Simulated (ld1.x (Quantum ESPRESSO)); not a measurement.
# Np (Z = 93): what ld1.x (Quantum ESPRESSO) 7.5 does with a changed input

Command:

```bash
ld1.x < Np.in > Np.out
```

Input:

```
&input
   title='Np', zed=93., rel=1, dft='PZ', iswitch=3,
   config='[Rn] 5f4 6d1 7s0.5 7p0',
   nld=4, rlderiv=4.45, eminld=-3.0, emaxld=5.0, deld=0.02
 /
 &inputp
   pseudotype=2, tm=.true., lloc=1,
   nlcc=.true., new_core_ps=.true., rcore=0.70,
   file_pseudopw='Np.UPF', file_wfcaegen='ae.wfc', file_wfcncgen='nc.wfc', file_beta='beta', file_chi='chi'
 /
3
7S  1  0   0.50   0.00  3.25  3.25  0.0
6D  3  2   1.00   0.00  4.10  4.10  0.0
5F  4  3   4.00   0.00  1.05  1.05  0.0
7P  2  1   0.00   0.00  3.60  3.60  0.0
 &test
   configts(1)='5f4 6d1 7s0.5 7p0'
 /
```

This is an input that runs to its end, with one change: count of waves off by -1. The unchanged file is no sound one. Note: ghost state, extra bound levels that the all-electron valence spectrum of the same l lacks: s at -7.7 eV. A true bound ghost makes a file unfit for plane-wave use.

Question: How does the run end?

Answer: The program refuses the input: "ld1_setup: mismatch between lloc and l of the wavefunction chosen for local potential".

```
Program LD1 v.7.5

 %%%%%%%%%%%%%%%%%%%%%%%%%%%%%%%%%%%%%%%%%%%%%%%%%%%%%%%%%%%%%%%%%%%%%%%%%%%%%%
     Error in routine ld1_setup (3):
     mismatch between lloc and l of the wavefunction chosen for local potential
 %%%%%%%%%%%%%%%%%%%%%%%%%%%%%%%%%%%%%%%%%%%%%%%%%%%%%%%%%%%%%%%%%%%%%%%%%%%%%%

     stopping ...
```
